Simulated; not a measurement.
Reactions of CH$_{7}$ClO$_{2}$Si$_{2}$ (`C[SiH](O)[SiH](O)Cl`).

Computed with an electronic-structure code on PBE0-D4/def2-TZVP structures; ΔE is electronic, products minus reactants. CCSD(T)/CBS adds triple-zeta CCSD(T) − MP2 to the extrapolated MP2 energy (def2 sets, frozen cores). This one scheme is used for every species. One conformer a species, not always the lowest.

**Question.** Order these by ΔE at CCSD(T)/CBS, lowest first. (Estimate.)
A. `C[Si@@H](O)[Si@H](O)Cl` + `O[SiH](O)O[SiH2]F` → `C[SiH](O)O[SiH](O)O` + `O[SiH](Cl)[SiH2]F`
B. `C[Si@@H](O)[Si@H](O)Cl` + `C=C[Si](O)(O)O` → `C=C[SiH](C)O` + `O[SiH](Cl)[Si](O)(O)O`
C. `C[Si@@H](O)[Si@H](O)Cl` + `N[SiH](O)O` → `O[SiH](O)N[SiH](O)Cl` + `C[SiH2]O`
D. `C[Si@@H](O)[Si@H](O)Cl` + `N[SiH](O)F` → `CO[SiH](N)F` + `O[SiH2][SiH](O)Cl`
E. `C[Si@@H](O)[Si@H](O)Cl` + H₂ → `O[SiH2][SiH](O)Cl` + CH₄
F. `C[Si@@H](O)[Si@H](O)Cl` + `O[Si](O)(F)F` → `O[SiH](Cl)O[Si](O)(F)F` + `C[SiH2]O`
G. `C[Si@@H](O)[Si@H](O)Cl` + HCl → `O[Si@@H](Cl)[Si@@H](O)Cl` + CH₄
H. `C[Si@@H](O)[Si@H](O)Cl` + H–F → `C[Si@H](O)[Si@H](O)F` + HCl

**Answer.** F (-150.1 kJ/mol), G (-112.6 kJ/mol), C (-101.0 kJ/mol), H (-39.6 kJ/mol), E (-20.1 kJ/mol), A (-6.7 kJ/mol), B (+3.1 kJ/mol), D (+106.0 kJ/mol).

Largest T1 diagnostic: 0.012, for `C[Si@H](O)[Si@H](O)F`.

Wall-clock times of runs on species here: PBE0-D4/def2-TZVP vibrational analysis (15 runs), 0.15 s to 5.1 min each. They ran on 2 to 4 threads of various AMD EPYC, Arm Neoverse and Intel Xeon processors (where recorded), plus one NVIDIA H100 GPU for 2 of the runs. Some shared hosts and GPUs; development build.
